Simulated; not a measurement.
`CNB(F)F` + `C=N` → `C=NB(F)F` + CH₃NH₂  (ligand exchange at a B–N bond)

Isolated molecules relaxed with PBE0-D4/def2-TZVP; ΔE leaves out vibrations. CCSD(T)/CBS is the MP2 limit (def2-TZVPP, def2-QZVPP) plus CCSD(T) − MP2 in def2-TZVPP, frozen cores. This one scheme is used for every species. DFT in def2-TZVPP. HSE06 is defined as in plane-wave codes. One conformer a species, not always the lowest.

```tsv
level	ΔE (kcal/mol)
HSE06-D4	13.1
BHLYP	13.5
MP2/def2-SVP	14.8
CCSD(T)/def2-SVP	15.1
```

(1) What does CCSD(T)/CBS give? (An estimate is asked.)

Largest T1 diagnostic among the species: 0.013.

## Answers

(1) Computed: +14.2 kcal/mol. The listed levels differ from it by -1.1, -0.7, 0.6, 0.9 kcal/mol.

From BLYP to BHLYP (50 % exact exchange), in def2-TZVPP and without D4, ΔE moves by +1.8 kcal/mol. At CCSD(T), def2-SVP lies +0.9 kcal/mol from the extrapolated value and def2-TZVPP +0.3 kcal/mol. Leaving LDA and LC-ωPBE aside and taking each functional with its dispersion term where it has one, the values, not all of them listed here, spread over 1.9 kcal/mol, from BLYP-D4 to PBE-QIDH. LDA lies +1.0 kcal/mol from PBE without D4.

CCSD(T)/CBS has its own doubt, a few kJ/mol and more with outer-core shells, so smaller differences from it don't rank the levels.

Wall-clock times of runs on species here (5 to 9 atoms): BLYP-D4/def2-TZVPP single point (4 runs), 0.9 to 2.7 s each; LC-wPBE/def2-TZVPP single point, 2 s; PBE0-D4/def2-TZVP relaxation (4 runs), 4.4 to 30 s each; PBE0-D4/def2-TZVP vibrational analysis (4 runs), 11 s to 2.9 min each. They ran on 2 threads of Arm Neoverse V2 (where recorded). Some hosts were shared, and the program was a development build.
